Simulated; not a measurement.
Tuning the range parameter of LC-ωPBE so that −HOMO meets the ionisation energy; basis def2-SVP. System: BCl2Ph (C₆H₅BCl₂). Total charge 0; singlet. Geometry: PBE-D4/def2-SVP. The ionised state is a doublet.

Geometry of the singlet:

| atom | x (Å) | y (Å) | z (Å) |
| --- | --- | --- | --- |
| B1 | -0.114 | 2.374 | -0.237 |
| Cl2 | 1.301 | 3.398 | 0.039 |
| Cl3 | -1.617 | 3.185 | -0.697 |
| C4 | -0.040 | 0.831 | -0.083 |
| C5 | 1.170 | 0.191 | 0.287 |
| C6 | 1.239 | -1.200 | 0.426 |
| C7 | 0.095 | -1.984 | 0.198 |
| C8 | -1.115 | -1.373 | -0.169 |
| C9 | -1.180 | 0.019 | -0.308 |
| H10 | 2.066 | 0.805 | 0.466 |
| H11 | 2.187 | -1.679 | 0.714 |
| H12 | 0.148 | -3.079 | 0.307 |
| H13 | -2.011 | -1.987 | -0.348 |
| H14 | -2.128 | 0.498 | -0.596 |

```tsv
ω (1/bohr)	HOMO (eV)	LUMO (eV)	vertical IE (eV)	HOMO + IE (eV)
0.15	-8.63	-0.93	9.45	0.82
0.2	-9.11	-0.60	9.52	0.41
0.3	-9.76	-0.20	9.60	-0.17
```

Problem. Estimate the row for 0.1 bohr⁻¹.

Solution. 
```
ω (1/bohr)  HOMO (eV)  LUMO (eV)  vertical IE (eV)  HOMO + IE (eV)
       0.1      -8.04      -1.40              9.38            1.34
```

Problem. Where does the tuning condition hold?

Solution. Near ω = 0.27 bohr⁻¹, by linear interpolation.

Time and hardware: 8 timed runs behind this (inputs of 14 atoms) took 3.7 to 46 s of wall time each (median 11 s), on 2 threads of AMD EPYC 7R13. Launch command: `dft run in.yaml --threads 2 --pin off --events-out ev --progress --plain --max-ram 32768MiB --backend cpu`. The hosts were shared with other jobs. The program was a development build.
